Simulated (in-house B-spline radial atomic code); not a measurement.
## RPA and G0W0 on LDA VWN5: Fl⁸⁺

Configuration [Rn] 5f14 6d5 7s1, highest spin, mean-field start LDA VWN5. Computed with a B-spline radial code for spherical atoms: all electrons, scalar-relativistic (spin-free one-electron X2C), finite nucleus, each spin shell either full or empty, empty states to l = 9 with an (l + 1/2)⁻⁴ tail; G0W0 by contour deformation at full frequency.

The configuration is carried over from the isoelectronic series.

Without the two-electron picture change, the correlation of inner shells comes somewhat too large for so heavy an element.

Command:
```bash
python run_gw.py task.json out
```
Settings (radii: box in bohr, nucleus in fm):
```
Z                        114
electrons                106
configuration            [Rn] 5f14 6d5 7s1
hamiltonian              x2c
method                   lda,vwn
lmax                     9
rms_radius               6.10357
spin_polarised           True
box_radius               7.7
intervals                65
ion_configuration        [Rn] 5f14 6d5
```

Time taken, with all properties: 35 s on 1 thread of Arm Neoverse N1, on a shared host.

Energies (hartree):

```tsv
term	value
mean-field total	-49318.94591
Hartree-Fock functional on these orbitals	-49330.39912
direct second order	-11.884
second-order exchange	2.8667
SOSEX correction	2.737
```

Problem. What is the RPA correlation energy, and what remains with SOSEX?

Solution. RPA gives -10.599 hartree (-2.72 eV per electron); RPA + SOSEX gives -7.8621, and the second-order doubles -9.0174 hartree (no singles). SOSEX takes back 26 % of the RPA value.

Quasi-particle levels (eV):

```json
{"level": "7s up", "occupied": "yes", "mean field": "-107.18", "Σx - vxc": "-4.66", "Σc": "?", "QP weight": "?", "G0W0": "?"}
{"level": "6d up", "occupied": "yes", "mean field": "-120.34", "Σx - vxc": "-8.47", "Σc": "-0.60", "QP weight": "0.969", "G0W0": "-129.42"}
{"level": "6p down", "occupied": "yes", "mean field": "-185.55", "Σx - vxc": "-9.68", "Σc": "-0.64", "QP weight": "0.960", "G0W0": "-195.87"}
{"level": "6d down", "occupied": "no", "mean field": "-115.81", "Σx - vxc": "11.14", "Σc": "-3.59", "QP weight": "0.968", "G0W0": "-108.27"}
```

G0W0 = mean field + (Σx - vxc) + Σc, with Σc (partial-wave tail included) taken at the quasi-particle energy. Only the outer levels were computed. Levels of low weight are left out.

Problem. Where does G0W0 put 7s up?

Solution. At -113.76 eV, with Σc = -1.91 eV and a quasi-particle weight of 0.977.

Problem. What does it cost to remove one electron (to [Rn] 5f14 6d5) by differences of total energies, each species on its own start (correlation terms add to the Hartree-Fock functional)?

Solution. LDA VWN5 113.41 eV, Hartree-Fock functional 111.46 eV, + RPA 113.49 eV, + RPA + SOSEX 112.93 eV, + second order 114.11 eV.
